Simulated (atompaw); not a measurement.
Co: PAW (atompaw) pseudisation with PBE, scalar-relativistic reference atom.

- Element: cobalt (Co)
- Generator: atompaw 4.2.0.5
- Type: PAW
- Functional: PBE
- Relativity: scalar-relativistic
- Frozen core: [Ar]
- Valence charge: 9
- Reference configuration: 3d7 4s2 4p0
- Partial waves: 4s (bound): rc 2.80 bohr; 4s channel at 0.5 Ry: rc 2.55 bohr; 4p (bound, empty): rc 2.80 bohr; 4p channel at 0.45 Ry: rc 2.80 bohr; 3d (bound): rc 0.80 bohr; 3d channel at 0.05 Ry: rc 0.80 bohr
- Local potential: troulliermartins scheme with l = 3 at 0 Ry, radius 2.50 bohr
- Core correction: smooth core density matched at 2.50 bohr
- Augmentation charge: sinc compensation charge, radius 2.60 bohr; PAW radius 2.80 bohr; waves and projectors: custom rrkj gramschmidtortho

All-electron outer shells of the reference configuration (PBE, scalar-relativistic, ld1.x):

```json
{"shell": "3s", "level (eV)": "-102.40", "outermost node (bohr)": "0.31", "outermost maximum (bohr)": "0.66"}
{"shell": "3p", "level (eV)": "-65.64", "outermost node (bohr)": "0.28", "outermost maximum (bohr)": "0.68"}
{"shell": "3d", "level (eV)": "-8.20", "outermost node (bohr)": "–", "outermost maximum (bohr)": "0.66"}
{"shell": "4s", "level (eV)": "-5.47", "outermost node (bohr)": "0.96", "outermost maximum (bohr)": "2.32"}
{"shell": "4p", "level (eV)": "-1.28", "outermost node (bohr)": "1.05", "outermost maximum (bohr)": "3.25"}
```

Task: Does the generator finish with these settings?

Result: Yes, a potential is produced.

Task: Estimate the cutoffs (Ry, on a coarse ladder) from which the occupation-weighted sum of valence levels, in a spherical-Bessel basis at the reference potential, stays within 10 and 1 mRy of its value at 400 Ry.

Result: 180 Ry and 300 Ry.

Task: What does a ghost test show?

Result: No extra level below or beside the all-electron valence levels (s, p, d, f tested).

Task: Is the overlap operator S = 1 + Σ q|β⟩⟨β| positive definite (Bessel basis up to 400 Ry)?

Result: Yes: its lowest eigenvalue is 0.60 (s channel).

Task: Which valence shell sets the plane-wave cutoff?

Result: 3d: its level needs 230 Ry to come within 1 mRy, against 6 Ry for 4s.

Time and hardware: the atompaw run behind this took 8 s on one thread (processor not recorded).
